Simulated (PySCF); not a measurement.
**Au(CO)(SeMe): computed shieldings and shifts**

Au(CO)(SeMe), C2H3AuOSe, point group C1.

Bonds: Au1-C2 1.942 Å, Au1-Se4 2.393 Å, C2-O3 1.133 Å, Se4-C5 1.962 Å. C5 carries H6, H7, H8.

GIAO calculations in PySCF 2.14.0 with density-fitted response routines on the PBE0-D3(BJ)/def2-SVP structure: isolated species, scalar relativity only through the core potential, equivalent atoms averaged; basis pcSseg-1 (def2-TZVP on Au).

**Question.** Give the isotropic shieldings (ppm) with B3LYP, PBE0.

**Answer.** 
```json
{"atoms": "Se4", "environment": "selenium bonded to C, Au", "B3LYP": "1686", "PBE0": "1808"}
{"atoms": "O3", "environment": "oxygen bonded to C", "B3LYP": "-28.3", "PBE0": "-25.9"}
{"atoms": "C2", "environment": "carbon bonded to Au, O", "B3LYP": "14.6", "PBE0": "18.4"}
{"atoms": "C5", "environment": "carbon bonded to Se, 3 H", "B3LYP": "172.7", "PBE0": "178.7"}
{"atoms": "H6/H7/H8", "environment": "hydrogen on a carbon bonded to Se", "B3LYP": "29.44", "PBE0": "29.37"}
{"atoms": "HOMO–LUMO gap (eV)", "environment": "–", "B3LYP": "3.32", "PBE0": "3.72"}
```

**Question.** And the chemical shifts, against references computed in the same way?

**Answer.** 
```json
{"atoms": "Se4", "nucleus, reference": "77Se, Me2Se", "B3LYP": "-6", "PBE0": "-39"}
{"atoms": "O3", "nucleus, reference": "17O, H2O", "B3LYP": "362.3", "PBE0": "360.5"}
{"atoms": "C2", "nucleus, reference": "13C, TMS", "B3LYP": "164.7", "PBE0": "166.0"}
{"atoms": "C5", "nucleus, reference": "13C, TMS", "B3LYP": "6.5", "PBE0": "5.7"}
{"atoms": "H6/H7/H8", "nucleus, reference": "1H, TMS", "B3LYP": "1.94", "PBE0": "1.90"}
```

**Question.** Which part of the shielding of Se4 depends on the functional?

**Answer.** Diamagnetic: B3LYP 2998, PBE0 2998 ppm; paramagnetic: B3LYP -1312, PBE0 -1190 ppm. The diamagnetic part, set mainly by inner electrons, hardly moves; the paramagnetic part goes with low-lying magnetically allowed excitations and carries the spread.

Au is described by an effective core potential, so it has no shielding of its own here; spin–orbit effects on the atoms bonded to it, which can be large, are absent, and the values of these neighbours are rough. Relativistic effects, spin–orbit coupling among them, are left out; they matter for Se and for the light atoms bonded to it. Unscaled 17O shifts of doubly bonded oxygen tend to come out too high, by tens of ppm or more. Experimental scales use liquid or dissolved standards, which lie at an offset from isolated H2O (liquid H2O: subtract about 36 ppm).

Wall-clock times with 8 atoms in the input: PBE0/pcSseg-1 Au:def2-TZVP NMR shielding, 11 s; B3LYP/pcSseg-1 Au:def2-TZVP NMR shielding, 11 s. They ran on one thread (processor not recorded). The times give a sense of scale, and aren't a controlled comparison.
